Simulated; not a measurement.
input.yaml

```yaml
crystal:
  periodic: [false, false, false]
  atoms:
    - { symbol: Ta, position_ang: [0.0, 0.0, 0.0] }
    - { symbol: "N", position_ang: [2.51, 0.0, 0.0] }
    - { symbol: H, position_ang: [3.04, -0.5118, 0.762] }
    - { symbol: H, position_ang: [3.04, 0.5118, -0.762] }
    - { symbol: O, position_ang: [0.0, 0.0, 2.02] }
    - { symbol: H, position_ang: [-0.2547, -0.9174, 2.3571] }
    - { symbol: O, position_ang: [0.0, 0.0, -2.02] }
    - { symbol: H, position_ang: [-0.6343, -0.71, -2.3571] }
    - { symbol: O, position_ang: [-1.01, 1.7493, 0.0] }
    - { symbol: H, position_ang: [-1.4859, 1.8638, 0.8834] }
    - { symbol: O, position_ang: [-1.01, -1.7493, 0.0] }
    - { symbol: H, position_ang: [-1.6563, -1.7655, 0.776] }
    - { symbol: P, position_ang: [0.8892, 2.2041, 1.5178] }
    - { symbol: H, position_ang: [1.296, 1.7607, 2.804] }
    - { symbol: H, position_ang: [1.9873, 2.8198, 0.861] }
    - { symbol: H, position_ang: [2.1981, 1.1395, 0.7847] }
basis:
  gaussian: { orbitals: def2-SVP }
hamiltonian:
  xc: pbe
relax:
  f_tol: 0.15
  max_steps: 25
  restrain:
    - { distance: [0, 12], at: 3.72, k: 30.0 }
    - { distance: [15, 1], at: 2.26, k: 30.0 }
    - { distance: [0, 1], at: 2.16, k: 30.0 }
    - { distance: [15, 12], at: 1.42, k: 30.0 }
```

Run as:

```bash
$ dft run input.yaml --threads 4 --pin off --max-ram 5120MiB --backend cpu --events-out ev --progress --plain --runs-dir out
```

Hardware: 4 threads of Arm Neoverse V1, with other jobs on the host.

Problem. Roughly how long does this run take, and how much memory?

Solution. 57 s, with a peak of 0.24 GiB, for 15 ionic steps.
